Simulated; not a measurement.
C₂HCl₂FZr (`C#[C][Zr]([F])([Cl])[Cl]`), charge 0, multiplicity 1.

Question: Give a relaxed structure at PBE0-D4/def2-TZVP. (Best estimate.)

Answer: The calculation gave: 
Cartesian coordinates in Å:
```
C -1.6488 1.2641 -0.8514
C -0.7671 0.5588 -0.4018
Zr 0.7924 -0.7037 0.3931
F 0.4422 -2.4772 -0.1227
Cl 0.7749 -0.5250 2.7130
Cl 2.8298 -0.0010 -0.4839
H -2.4233 1.8839 -1.2463
```
Point group Cs.

Wall times of runs on this molecule (7 atoms): PBE0-D4/def2-TZVP relaxation, 38 s; PBE0-D4/def2-TZVP vibrational analysis, 2.3 min. They ran on 4 threads of Arm Neoverse V1. The hosts were shared, and the program was a development build.
